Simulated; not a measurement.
Input: A basis named .json is the Basis Set Exchange file of that set.

Input:
```yaml
crystal:
  periodic: [false, false, false]
  atoms:
    - {symbol: Bi, position_ang: [-0.00000000, 0.00000000, -0.00000000]}
    - {symbol: F, position_ang: [-1.76855758, -1.28239615, 0.00432289]}
    - {symbol: F, position_ang: [-0.22619998, 2.17255446, -0.03457102]}
    - {symbol: F, position_ang: [1.99475756, -0.89015832, 0.03024813]}
basis:
  gaussian:
    orbitals: def2-QZVPP.json
    fitting: {mean_field: def2-universal-jkfit, correlation: def2-QZVPP-RIFIT.json}
total_charge: -1
magnetization: {spin_polarized: true, initial_magnetization: 1}
correlation: {method: mp2, electrons: outside_noble_gas}
```

### Question
Predict the final energy.

### Answer
-513.10306 Eh (RI-MP2/def2-QZVPP). The basis has 253 functions.
